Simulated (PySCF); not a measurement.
In(H)(F)2(NH3) (F₂H₄InN), SMILES N.[InH]([F])[F] (of its parts, which are bonded in the computed structure), neutral, multiplicity 1.

Geometry optimised at B3LYP-D3(BJ)/def2-SVP. The def2 effective core potentials stand for the cores of In; spin–orbit coupling is left out.

These are C-PCM-PBE0/def2-SVP (PySCF) values and carry that method's errors.

The values are the electrostatic part of the solvation free energy, E(continuum) − E(gas) at the gas-phase geometry, in a cavity of scaled van der Waals radii (PySCF's table); cavitation and dispersion terms are not included. A continuum can't describe solvent molecules that bind to the metal. In vacuum the orbital gap is 8.37 eV. The dipole moment in vacuum is 5.33 D.

```
solvent              ε  ΔG(elec) (kcal/mol)  dipole (D)    gap (eV)
---------------  -----  -------------------  ----------  ----------
water            78.36           (withheld)  (withheld)  (withheld)
diethylether      4.24                -12.1        6.01        8.45
tetrahydrofuran   7.43                -13.8        6.11        8.43
```

Question: Fill in the missing entries. (Estimate from the structure and the level; the computed values follow.)

Answer: 
- water, ΔG(elec) (kcal/mol): -16.0
- water, dipole (D): 6.24
- water, gap (eV): 8.41
